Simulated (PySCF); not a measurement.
Species: C₅H₁₂P₂Se.
Bonds: C1–P2, P2–C3, C3–C4, C4–P5, P5–Se6 (double), P5–C7, C7–C8, P2–C8. Hydrogens: H9, H10, H11 on C1; H12, H13 on C3; H14, H15 on C4; H16 on P5; H17, H18 on C7; H19, H20 on C8.

Level: PBE0/pcSseg-1 in PySCF, non-relativistic, on one gas-phase PBE0-D3(BJ)/def2-SVP geometry that isn't relaxed in the solvent. The solvent is an IEF-PCM continuum (van der Waals radii × 1.2). Only the electrostatic response of the medium enters. Spin–orbit coupling is left out although an atom past zinc is present.

Gas phase at PBE0/pcSseg-1: HOMO -6.04 eV, LUMO 0.24 eV, dipole 5.40 D.

Q: What does the continuum do to the energy, the frontier levels and the dipole at PBE0/pcSseg-1 in acetone and dimethylsulfoxide?

A: 
```csv
solvent,ε,E(solvent) − E(gas) (kcal/mol),polarisation term (kcal/mol),distortion of the solute (kcal/mol),HOMO (eV),LUMO (eV),dipole (D)
acetone,20.49,-10.05,-12.74,2.69,-6.43,0.43,7.62
dimethylsulfoxide,46.83,-10.55,-13.55,3.00,-6.45,0.43,7.73
```

Polarisation term: ½ Σ q·V over the induced surface charges. Distortion: the rise of the solute's own energy as its density leaves the gas-phase optimum. From acetone to dimethylsulfoxide the lowering changes by a factor 1.05, Onsager's factor (ε − 1)/(2ε + 1) by 1.04 and ε itself by 2.3.

Q: Which radius a makes the point-dipole formula ΔE = −[(ε − 1)/(2ε + 1)]·μ²/a³ give the value in dimethylsulfoxide, with the gas-phase dipole?

A: μ = 2.124 au and |ΔE| = 0.01682 Eh give a = 2.68 Å; the farthest nucleus lies 4.17 Å from the centroid of the nuclei, so such a sphere wouldn't even hold the nuclei. The formula assumes a rigid point dipole at the centre of a sphere.

Q: Which IAO charges (PBE0/pcSseg-1) respond most in acetone (means over atoms taken as equivalent)?

A: 
```
  atoms                         environment  gas (e)  solvent (e)  change
    Se6                selenium bonded to P   -0.563       -0.659  -0.096
    H16                        P–H hydrogen   -0.059       -0.025  +0.034
     P2                phosphine phosphorus   +0.491       +0.463  -0.028
H12/H20                  methylene hydrogen   +0.129       +0.141  +0.012
H13/H19                  methylene hydrogen   +0.155       +0.164  +0.009
     P5  phosphorus bonded to 2 C, Se and H   +0.880       +0.888  +0.008
```

Q: Which Mayer bond orders change most in acetone?

A: 
```
  bond  length (Å)    gas  solvent  change
P5–Se6       2.091  1.548    1.417  -0.131
 C4–P5       1.834  0.903    0.923  +0.020
 P5–C7       1.835  0.903    0.923  +0.020
 C1–P2       1.845  0.987    0.998  +0.011
P5–H16       1.427  0.869    0.879  +0.010
 C3–C4       1.527  1.009    1.018  +0.009
 C7–C8       1.527  1.010    1.018  +0.008
C4–H15       1.102  0.932    0.927  -0.005
```

Timing: 3 timed runs behind this (PBE0/pcSseg-1 NMR shielding; inputs of 20 atoms) needed 56 to 60 s of wall time each, on one thread of Arm Neoverse V2. The hosts were shared with other jobs, which can slow a run.
